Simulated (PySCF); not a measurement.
Intended: CuI (SMILES [Cu][I]), singlet, geometry from GFN2-xTB (such geometries of metal compounds can be far from the true shape) (core potentials on I), HF/def2-SV(P) (PySCF).

PySCF was given this input:
```python
from pyscf import gto, scf

mol = gto.M(
    atom='''
Cu   -0.00000000   -0.00000000   -1.55408011
Cu   -0.00000000   -0.00000000   -1.55408011
I     0.00000000    0.00000000    0.85034572
''',
    basis='def2-sv(p)',
    ecp={'I': 'def2-sv(p)'},
    charge=0,
    spin=0,
    verbose=4,
)

mf = scf.RHF(mol)
mf.kernel()
```

It wrote (shortened):

```
Traceback (most recent call last):
  File "input.py", line 3, in <module>
  File "site-packages/pyscf/gto/mole.py", line 119, in M
  File "site-packages/pyscf/gto/mole.py", line 2604, in build
  File "site-packages/pyscf/gto/mole.py", line 2392, in nelec
RuntimeError: Electron number 83 and spin 0 are not consistent
Note mol.spin = 2S = Nalpha - Nbeta, not 2S+1
```

**Question.** What went wrong, and how is it mended?

**Answer.** The line of atom 1 was pasted twice. The program stops before any SCF cycle: `RuntimeError: Electron number 83 and spin 0 are not consistent`. Mend: delete the second copy.
```diff
     atom='''
-Cu   -0.00000000   -0.00000000   -1.55408011
-Cu   -0.00000000   -0.00000000   -1.55408011
-I     0.00000000    0.00000000    0.85034572
+Cu   -0.000000   -0.000000   -1.554080
+I     0.000000    0.000000    0.850346
 ''',
```
The mended run converges to -1935.41674 Eh.
